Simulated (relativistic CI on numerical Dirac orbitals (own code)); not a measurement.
Method of calculation: Dirac-Coulomb-Breit CI, KLI orbitals optimised for each configuration, QED by a radiative potential, unscaled Slater integrals (own radial code, finite nucleus).

Configurations in the expansion (outside the closed core [Ar]): 3d10.4s, 3d10.4p, 3d10.4d, 3d10.4f, 3d10.5s, 3d10.5p, 3d10.5d, 3d10.5f, 3d10.5g, 3d10.6s, 3d9.4s2, 3d10.6p, 3d10.6d, 3d10.6f, 3d9.4s.4p, 3d10.7s, 3d9.4s.4d, 3d10.8s, 3d9.4s.4f, 3d9.4s.5s, 3d9.4s.5p, 3d9.4s.5d, 3d9.4s.5f. Double excitations out of closed p, d and f shells are left out; levels of such configurations are missing from the list, as are those of other unlisted configurations, and high levels can miss mixing partners.

At this charge energies of transitions that change n are usually good to better than 1 %, and those within a shell (Δn = 0) to a few per cent.

Outline of the computed level scheme of At LVII. Lowest level of each configuration: 3d10.4s 2S_1/2 at 0.00 eV; 3d10.4p 2P°_1/2 at 126.18 eV; 3d10.4d 2D_3/2 at 525.28 eV; 3d10.4f 2F°_5/2 at 768.02 eV; 3d10.5s 2S_1/2 at 1451.33 eV; 3d10.5p 2P°_1/2 at 1513.23 eV; 3d10.5d 2D_3/2 at 1703.69 eV; 3d10.5f 2F°_5/2 at 1813.96 eV; 3d10.5g 2G_7/2 at 1868.57 eV.

Some strong electric-dipole decays among the lowest 16 levels: 3d10.5g 2G_9/2 → 3d10.4f 2F°_7/2 (5.0e+13 s⁻¹); 3d10.5g 2G_7/2 → 3d10.4f 2F°_5/2 (4.9e+13 s⁻¹); 3d10.5f 2F°_7/2 → 3d10.4d 2D_5/2 (2.8e+13 s⁻¹); 3d10.5f 2F°_5/2 → 3d10.4d 2D_3/2 (2.6e+13 s⁻¹); 3d10.5s 2S_1/2 → 3d10.4p 2P°_3/2 (1.6e+13 s⁻¹); 3d10.5d 2D_5/2 → 3d10.4p 2P°_3/2 (1.4e+13 s⁻¹); 3d10.5p 2P°_1/2 → 3d10.4s 2S_1/2 (1.1e+13 s⁻¹); 3d10.5p 2P°_1/2 → 3d10.4d 2D_3/2 (8.8e+12 s⁻¹).

LS names give the leading component of a level, which can be under half, so a name can repeat, a term be missing and a line seem to break the LS rules.

The run behind this took 1.1 s of wall time on one thread of Arm Neoverse V2. The host was shared with other jobs, which can slow a run.
